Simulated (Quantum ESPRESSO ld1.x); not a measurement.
Question: Species: Fm42+. Configuration: [Kr] 4d10 4f12. Method: Dirac Kohn-Sham, PBEsol, spin-unpolarised, spherical densities, point nucleus; open shells are shared between the two j in proportion to 2j + 1; computed with ld1.x of Quantum ESPRESSO 7.5.

Spin-orbit splittings of the eigenvalues, e(l+1/2) - e(l-1/2), with zeta = 2 splitting/(2l+1) and mean radii in bohr:

| shell | occ. | splitting (eV) | zeta (eV) | <r> j=l-1/2 | <r> j=l+1/2 |
|---|---|---|---|---|---|
| 2p | 6 | 5860 | 3907 | 0.03947 | 0.05086 |
| 3p | 6 | 1388 | 925.4 | 0.1205 | 0.1406 |
| 3d | 10 | 267.1 | 106.9 | 0.1206 | 0.1264 |
| 4p | 6 | ? | ? | 0.2703 | 0.3058 |
| 4d | 10 | 72.58 | 29.03 | 0.2968 | 0.3064 |
| 4f | 12 | 21.26 | 6.073 | 0.2833 | 0.2877 |

Estimate the 4p splitting.

Answer: 396.3 eV (zeta = 264.2 eV).

Time and hardware: the calculation behind this took 0.68 s of wall time on one thread (processor not recorded).
